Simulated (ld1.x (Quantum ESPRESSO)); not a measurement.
# Building the RRKJ potential for cadmium (PBE, scalar-relativistic).

```
Element                 : Cd (Z = 48)
Generator               : ld1.x (Quantum ESPRESSO) 7.5
Type                    : norm-conserving RRKJ (Kleinman–Bylander form)
Functional              : PBE
Relativity              : scalar-relativistic
Frozen core             : [Ar] 3d10 4s2
Valence charge          : 18
Reference configuration : 4p6 4d10 5s2 5p0
Partial waves           : 5s (bound): rc 1.75 bohr; 4p (bound): rc 1.25 bohr; 4d (bound): rc 1.80 bohr
Local potential         : all-electron potential smoothed inside 1.20 bohr (lloc = -1)
Core correction         : a·sin(br)/r model core inside 0.75 bohr
rho0                    : 0.01
```

All-electron outer shells of the reference configuration (PBE, scalar-relativistic, ld1.x):

| shell | level (eV) | outermost node (bohr) | outermost maximum (bohr) |
| --- | --- | --- | --- |
| 3d | -393.64 | – | 0.27 |
| 4s | -105.92 | 0.43 | 0.79 |
| 4p | -66.97 | 0.43 | 0.84 |
| 4d | -11.73 | 0.42 | 0.98 |
| 5s | -5.66 | 1.07 | 2.35 |
| 5p | -1.18 | 1.20 | 3.33 |

(1) Does the generator finish with these settings?

## Answers

(1) No. ld1.x (Quantum ESPRESSO) 7.5 stopped with "compute_chi: n is too large": the Bessel-function wave could not be built (negative determinant in compute_phi), and the routine for χ then failed on it.

Time and hardware: the run behind this lasted 0.09 s of wall time on one thread (processor not recorded).
